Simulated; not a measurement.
# Match the barriers

Saddle point of CH7BO3, closed shell (CH₅BO₃ ([CH3][O][B]([OH])[OH]) + H₂ → BH₃O₂ ([OH][BH][OH]) + CH₄O ([CH3][OH]); bonds formed: B1–H7, O2–H6; bonds broken: B1–O2, H6–H7), PBE0-D4/def2-TZVP structure:

```
12
angstrom
B -0.1245 0.8788 0.2145
O 0.4260 -0.2797 -0.7074
C 0.1628 -1.6317 -0.3459
O -0.7839 0.3992 1.3317
O -0.6992 1.9317 -0.4765
H 1.2467 0.3169 -0.0766
H 1.2365 1.1778 0.5527
H 0.7939 -2.2724 -0.9621
H 0.3695 -1.8062 0.7121
H -0.8861 -1.8563 -0.5389
H -1.4937 0.9905 1.5885
H -0.2479 2.1515 -1.2921
```

Basis: def2-TZVPP, with def2-QZVPP for the basis limit; cores frozen in the correlated methods. Extrapolation: Hartree–Fock as exp(−7.88 √X), correlation as X^−2.97. Four methods, as single points on the PBE0-D4 structures, gave these electronic barriers from the start structure: 2.070, 2.212, 2.583, 3.072 eV.

(1) The methods were, in alphabetical order, BHLYP-D4, HF, PBE-D4, PBE0-D4. Which gave which? (Judge from chemistry; the calculation decides.)

No T1 diagnostic of these runs exceeds 0.013.

Results:

(1) By the calculation: PBE-D4 2.070; PBE0-D4 2.212; BHLYP-D4 2.583; HF 3.072 eV. For comparison, CCSD(T) at an estimated basis limit (MP2 extrapolated from triple and quadruple zeta, plus CCSD(T) − MP2 in triple zeta) gives 2.433 eV.

Labels in which every atom is bracketed show which atoms are joined, not bond orders.

For scale, one of the runs: CCSD(T)/def2-TZVPP, 253 basis functions, launched by `dft run in.yaml --threads 8 --pin off --events-out ev --progress --plain --max-ram 19148MiB`. Hardware: 8 CPU threads of an Intel Xeon 6975P-C, shared host. Wall time 23 s; peak host memory 6.6 GiB.
